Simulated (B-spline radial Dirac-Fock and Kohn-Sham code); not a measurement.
**X-ray emission lines of Bk³⁵⁺**

System: Bk³⁵⁺, configuration 1s2 2s2 2p6 3s2 3p6 3d10 4s2 4p6 4d10 4f14 5s2.

Input file task.json (cfg lists n, l and occupation; rrms is the nuclear radius in fm):

```json
{"items": [{
  "Z": 97,
  "q": 35,
  "cfg": [[1, 0, 2], [2, 0, 2], [2, 1, 6], [3, 0, 2], [3, 1, 6], [3, 2, 10], [4, 0, 2], [4, 1, 6], [4, 2, 10], [4, 3, 14], [5, 0, 2]],
  "A": 247,
  "rrms": 5.8153,
  "do": ["binding"]
}]}
```

Command: `python xray_run.py task.json out`

The computed values come from a radial finite-basis atomic code: Dirac-Fock energy differences between relaxed states, corrected for Breit and QED terms. A line energy is the difference of two single-hole energies; the list is a selection of electric-dipole transitions between resolved j subshells. Electron correlation is not included.

```
 line  energy (keV)  wavelength (Å)
 K-N3       130.403        0.095078
 K-N2       130.080        0.095314
 K-M3       126.620        0.097918
 K-M2       125.452        0.098830
 K-L3       112.136         0.11057
 K-L2       107.196         0.11566
L1-N3        24.100         0.51446
L1-N2        23.777         0.52144
L2-N4        23.501         0.52758
L2-N1        22.697         0.54625
L1-M3        20.317         0.61024
L2-M4        20.048         0.61844
L3-O1        19.234         0.64462
L1-M2        19.149         0.64747
L3-N5        18.619         0.66590
L3-N4        18.560         0.66802
L2-M1        17.852         0.69451
L3-N1        17.756         0.69825
L3-M5        15.335         0.80853
L3-M4        15.107         0.82069
L3-M1        12.911         0.96027
M3-N5        4.1349          2.9985
M4-N6        3.8959          3.1824
M5-N7        3.6845          3.3650
M5-N6        3.6686          3.3796
M5-N3        2.9323          4.2282
M4-N2        2.8368          4.3706
```
